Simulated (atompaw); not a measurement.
# LDA (PW92) PAW (atompaw) dataset for potassium, scalar-relativistic all-electron reference.

atompaw 4.2.0.5 input, output lines left out:

```
K 19
LDA-PW scalarrelativistic loggrid 1500 logderivrange -5 5 251
4 4 3 0 0 0
4 0 0
4 1 0
3 2 0
0 0 0
c
c
v
v
c
v
v
v
2
2.40 2.40 1.80 1.45
n
n
y
4.85
n
custom polynom vanderbiltortho sinc
3 -0.5 troulliermartins
1.60
2.40
1.45
0.50
2.40
2.40
```

All-electron outer shells of the reference configuration (LDA (PW92), scalar-relativistic, ld1.x):

```
shell  level (eV)  outermost node (bohr)  outermost maximum (bohr)
   2p     -286.24                      –                      0.26
   3s      -41.36                   0.48                      1.07
   3p      -24.97                   0.45                      1.15
   4s       -6.12                   1.56                      3.42
   3d       -3.89                      –                      1.79
   4p       -3.64                   1.81                      4.40
```

(1) Is a potential produced?

## Answers

(1) No. atompaw 4.2.0.5 stopped with "atompaw: The overlap operator has at least one negative eigenvalue!": the overlap operator built from these waves and projectors is not positive definite.

Time and hardware: the atompaw run behind this lasted 5.8 s of wall time on one thread (processor not recorded).
